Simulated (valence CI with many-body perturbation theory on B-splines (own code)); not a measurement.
**Which ion has this spectrum?**

A relativistic CI+MBPT calculation for an atom or ion with 15 electrons gives these levels (eV):

```
  J  Parity       E     g
3/2     odd    0.00  1.33
3/2    even  258.11  0.78
5/2    even  397.20  1.19
3/2     odd  534.46  1.45
5/2     odd  547.38  1.18
1/2     odd  564.75  0.64
5/2    even  736.72  1.45
3/2    even  768.44  1.14
1/2    even  772.11  1.99
5/2    even  789.21  0.96
1/2    even  793.20  0.23
3/2    even  793.92  0.90
7/2    even  802.86  1.01
5/2    even  836.84  1.14
```

The energies are calculated, and their last digits are not significant.

Which is it?
A. Tl66+
B. Po69+
C. Pt63+
D. Au64+

A. Tl66+, ground level (3s^2 3p1/2^2 3p3/2) J=3/2.

Timing: the run behind this took 2.3 min on one thread of Intel Xeon 6975P-C (Granite Rapids). The host was shared with other jobs, which can slow a run.
